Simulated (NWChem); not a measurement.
Species: AlNH₅O₂Cl; SMILES of its parts N.[OH][Al]([OH])[Cl]

```xyz
10

Al    -0.1358     0.3044     0.1991
Cl     0.0862    -1.8432     0.0309
O     -1.7539     0.8659    -0.0454
H     -2.4747     0.2281     0.0237
O      0.9183     1.1308     1.2938
H      0.7517     1.0985     2.2430
N      0.8190     0.9695    -1.4529
H      0.1959     1.5449    -2.0207
H      1.1712     0.2043    -2.0286
H      1.6079     1.5417    -1.1474
```
Atoms are numbered in this order, from 1.

Results from NWChem. Structure relaxed at the B3LYP/6-31G* (spherical d) level. B3LYP is NWChem's, with the RPA form of VWN correlation. Ions are spin-unrestricted doublets at the neutral geometry; other ion states weren't tried.

Q: Order these by “−ε(HOMO) (eV)”, lowest first: Hartree-Fock/def2-SVP; BHandHLYP/def2-SVP; B3LYP/def2-SVP; PBE/def2-SVP.

A: PBE/def2-SVP (5.95), B3LYP/def2-SVP (7.30), BHandHLYP/def2-SVP (9.09), Hartree-Fock/def2-SVP (11.39)
